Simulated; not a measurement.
A set of 12 reactions (ligand exchange), with CCSD(T)/CBS values in kJ/mol:

```tsv
reaction	ΔE
`C=NB[SeH]` + H–F → `FB[SeH]` + `C=N`	-39.5
`[CH3][Mg][Br]` + H–F → `[F][Mg][Br]` + CH₄	-185.1
`COB(O)F` + CH₃OH → `COB(O)OC` + H–F	10.6
`N[Si](N)(Cl)Br` + NH₃ → `N[Si](N)(N)Cl` + HBr	41.0
`C[SiH](F)CN` + NH₃ → `NC[SiH](N)F` + CH₄	-72.5
`C[O][SnH]([Cl])[O][SiH3]` + H₂S → `C[O][SnH]([SH])[Cl]` + `O[SiH3]`	-17.2
`CB[SiH2][AlH2]` + `[OH][AlH2]` → `[AlH2][O][SiH2][AlH2]` + `BC`	-95.6
`CO[SiH2]Cl` + `CN[SiH2]Cl` → `CN([SiH2]Cl)[SiH2]Cl` + CH₃OH	38.1
`CB[NH][AlH][CH3]` + CH₃SH → `[CH3][AlH][S]C` + `CBN`	-34.4
`CB[SiH](C)F` + H₂Te → `CB[TeH]` + `C[SiH2]F`	-108.8
`BB(C)C` + `C=C[NH][GeH3]` → `B[N]([GeH3])C=C` + `CBC`	-164.0
`B/C(O)=C/C` + `N=C([SiH3])S` → `BSC(=N)[SiH3]` + `C/C=C/O`	-59.3
```

Gas-phase electronic energies from the program, PBE0-D4/def2-TZVP geometries. CBS: MP2 limit from def2 TZ/QZ plus the TZ coupled-cluster correction, frozen cores. This one scheme is used for every species. Double bonds are as drawn, so ΔE can hold a change between cis and trans. Functionals use def2-TZVPP. B3LYP here is the variant with VWN-RPA as its local correlation; programs differ in this. def2 core potentials past Kr. For Br, Ge, Mg, Se, Sn, Te outer-core shells are correlated without core-valence functions, which leaves a few kJ/mol of doubt a bond. Scalar relativity is left out up to krypton. Each species was taken in one conformer, which may not be the lowest.

**Question.** Give the mean, mean absolute and largest difference (level minus CCSD(T)/CBS, kJ/mol) for: PBE-D4, B3LYP-D4, ωB97X-V, ωB97M-V, B2PLYP, PBE, r2SCAN, B3LYP, HF/def2-TZVPP, MP2/def2-TZVPP, SCS-MP2/def2-TZVPP, HF/def2-QZVPP, SCS-MP2/def2-QZVPP, CCSD/CBS(def2). (Estimate.)

**Answer.** The program gave:
| level | mean | mean absolute | largest |
| --- | --- | --- | --- |
| PBE-D4 | 4.8 | 8.5 | 27.5 |
| B3LYP-D4 | 1.0 | 4.9 | -9.4 |
| ωB97X-V | 0.9 | 4.8 | 12.4 |
| ωB97M-V | 0.3 | 3.4 | 8.5 |
| B2PLYP | -0.3 | 4.9 | -9.9 |
| PBE | 5.2 | 9.1 | 26.4 |
| r2SCAN | 1.8 | 6.0 | 11.8 |
| B3LYP | 1.6 | 7.5 | 13.9 |
| HF/def2-TZVPP | -2.5 | 14.6 | -40.0 |
| MP2/def2-TZVPP | -2.4 | 3.2 | -9.2 |
| SCS-MP2/def2-TZVPP | -2.2 | 4.3 | -13.3 |
| HF/def2-QZVPP | -2.8 | 15.7 | -42.4 |
| SCS-MP2/def2-QZVPP | -2.2 | 3.9 | -14.2 |
| CCSD/CBS(def2) | 0.0 | 2.4 | -6.2 |

The largest T1 diagnostic in the set is 0.015, for `BSC(=N)[SiH3]` (customary mark 0.02).

CCSD(T)/CBS is a level of theory with its own doubt, and the functionals carry their triple-zeta basis error, so these figures describe this set and don't rank the functionals.

Wall times of runs on species here (2 to 14 atoms): PBE-D4/def2-TZVPP single point (43 runs), 0.2 to 9.5 s each on 2 to 4 threads, plus one NVIDIA H100 GPU for 3 of the runs; B97M-V/def2-TZVPP single point (36 runs), 0.45 to 17 s each on 2 to 4 threads; MP2/def2-QZVPP single point (31 runs), 4.3 to 44 s each on 2 to 4 threads, plus one NVIDIA H100 GPU for 3 of the runs; PBE0-D4/def2-TZVP vibrational analysis (36 runs), 1.2 s to 4.4 min each on 2 to 4 threads. They ran on various AMD EPYC, Arm Neoverse and Intel Xeon processors (where recorded). Some hosts and some GPUs were shared with other jobs. The program was a development build.
